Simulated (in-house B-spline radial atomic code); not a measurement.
## RPBE excitations of the francium ion Fr⁷⁺

Method: RPBE. Computed with a B-spline radial code for spherical atoms: linear response of the closed shell [Xe] 4f14 5d10 6s2 with the functional's adiabatic kernel; scalar-relativistic (spin-free one-electron X2C), finite nucleus, no spin-orbit coupling, no double excitations, S, P, D and F terms only; shells from n = 4 respond. Only terms of natural parity with L up to 3 were computed.

Spin-orbit coupling is strong here, so these LS terms don't match observed levels.

Command:
```bash
python run_td.py task.json out
```
Settings (radii: box in bohr, nucleus in fm):
```
Z                        87
electrons                80
configuration            [Xe] 4f14 5d10 6s2
hamiltonian              x2c
method                   rpbe,pbe
box_radius               12.81
rms_radius               5.6951
intervals                69
```

Cost of the run: 1.7 s on 1 thread of Intel(R) Xeon(R) 6975P-C (Granite Rapids), on a shared host.

The lowest states, in the order of their Tamm-Dancoff energies; the method's threshold (minus the highest occupied level) is 102.11 eV. Labels give the largest channel, * marks a mixed state, and oscillator strengths are full-response dipole values. Semilocal kernels can invert the small singlet-triplet splittings of Rydberg terms. Energies in eV:

| state | full response | Tamm-Dancoff | oscillator strength |
| --- | --- | --- | --- |
| 6s → 6p 3P | 19.513 | 19.589 | - |
| 6s → 6p 1P | 23.432 | 23.990 | 1.75 |
| 6s → 5f 3F | ? | ? | - |
| 6s → 5f 1F | 39.05 | 39.07 | - |
| 6s → 6d 3D | 43.97 | 43.99 | - |
| 6s → 6d 1D | 45.06 | 45.09 | - |
| 6s → 7s 3S | 50.06 | 50.06 | - |
| 6s → 7s 1S | 50.97 | 51.03 | - |
| 5d → 6p 3P | 56.17 | 56.21 | - |
| 5d → 6p 3F | 56.45 | 56.47 | - |
| 5d → 6p 1F | 57.05 | 57.05 | - |
| 6s → 7p 3P | 58.26 | 58.27 | - |
| 5d → 6p 1P* | 58.23 | 58.30 | 1.25 |
| 6s → 7p 1P | 58.70 | 58.76 | 0.0624 |
| 6s → 6f 3F | 66.17 | 66.18 | - |
| 6s → 6f 1F | 66.28 | 66.28 | - |
| 6s → 7d 3D | ? | ? | - |
| 6s → 7d 1D | 69.15 | 69.16 | - |
| 6s → 8s 3S | 71.29 | 71.29 | - |
| 6s → 8s 1S | 71.50 | 71.51 | - |
| 5d → 5f 3P | 73.29 | 73.34 | - |
| 5d → 5f 3F | 74.21 | 74.24 | - |

Q: Where does 6s → 7d 3D lie?

A: At 68.85 eV in full response, 68.86 eV in Tamm-Dancoff.

Q: Where does 6s → 5f 3F lie?

A: At 37.58 eV in full response, 37.64 eV in Tamm-Dancoff.

Q: How large is the singlet-triplet splitting of 6s → 6p (P terms) in Tamm-Dancoff?

A: 4.4 eV, from the unrounded values.

Q: What polarisabilities and dispersion coefficient does the method give?

A: Dipole 3.836 bohr³, quadrupole 5.696 bohr⁵, C6 16.19 hartree·bohr⁶ for two such species.
